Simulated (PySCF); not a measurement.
# NMR parameters of CoBr(CO)4

CoBr(CO)4, C4BrCoO4, point group Cs.

Geometry:
```tsv
atom	x (Å)	y (Å)	z (Å)
Co1	0.024	-0.004	0.094
Br2	0.112	0.020	2.493
C3	-0.020	-0.019	-1.667
O4	-0.046	-0.031	-2.803
C5	1.838	-0.029	0.185
O6	2.968	-0.049	0.292
C7	-0.883	1.562	0.259
O8	-1.456	2.530	0.412
C9	-0.912	-1.550	0.285
O10	-1.500	-2.506	0.454
```

GIAO calculations in PySCF 2.14.0 with density-fitted response routines on the PBE0-D3(BJ)/def2-SVP structure: isolated species, non-relativistic, equivalent atoms averaged; basis pcSseg-1 (pcSseg-2 on Co).

Task: Give the isotropic shieldings (ppm) with B3LYP, PBE, PBE0.

Result: 
```tsv
atoms	environment	B3LYP	PBE	PBE0
Br2	bromine bonded to Co	3546	3124	3680
Co1	Co bonded to 4 C, Br	-4199	-2783	-4516
O4/O6/O8/O10	oxygen bonded to C	-104.6	-89.4	-104.9
C3/C5/C7/C9	carbon bonded to Co, O	-40.2	-24.9	-36.4
HOMO–LUMO gap (eV)	–	4.25	2.15	4.81
```

Task: And the chemical shifts, against references computed in the same way?

Result: 
```
       atoms  nucleus, reference  B3LYP    PBE   PBE0
         Br2           79Br, HBr  -1001   -572  -1096
O4/O6/O8/O10            17O, H2O  438.6  424.0  439.5
 C3/C5/C7/C9            13C, TMS  219.4  205.0  220.8
```

Task: Which part of the shielding of Br2 depends on the functional?

Result: Diamagnetic: B3LYP 3120, PBE 3119, PBE0 3119 ppm; paramagnetic: B3LYP 426, PBE 5, PBE0 561 ppm. The diamagnetic part, set mainly by inner electrons, hardly moves; the paramagnetic part goes with low-lying magnetically allowed excitations and carries the spread.

Relativistic effects, spin–orbit coupling among them, are left out; they matter for Br and for the light atoms bonded to it. The averaged C atoms aren't alike in the static structure (σ from -62 to -33 ppm); the average presumes fast exchange among these sites. Unscaled 17O shifts of doubly bonded oxygen tend to come out too high, by tens of ppm or more. Experimental scales use liquid or dissolved standards, which lie at an offset from isolated H2O (liquid H2O: subtract about 36 ppm).

Wall time of the runs with 10 atoms in the input: B3LYP/pcSseg-1 Co:pcSseg-2 NMR shielding, 59 s; PBE0/pcSseg-1 Co:pcSseg-2 NMR shielding, 90 s; PBE/pcSseg-1 Co:pcSseg-2 NMR shielding, 2.9 min. They ran on one thread of AMD EPYC 7B13. Each time covers all that its run computed. The hosts were shared with other jobs, which can slow a run.
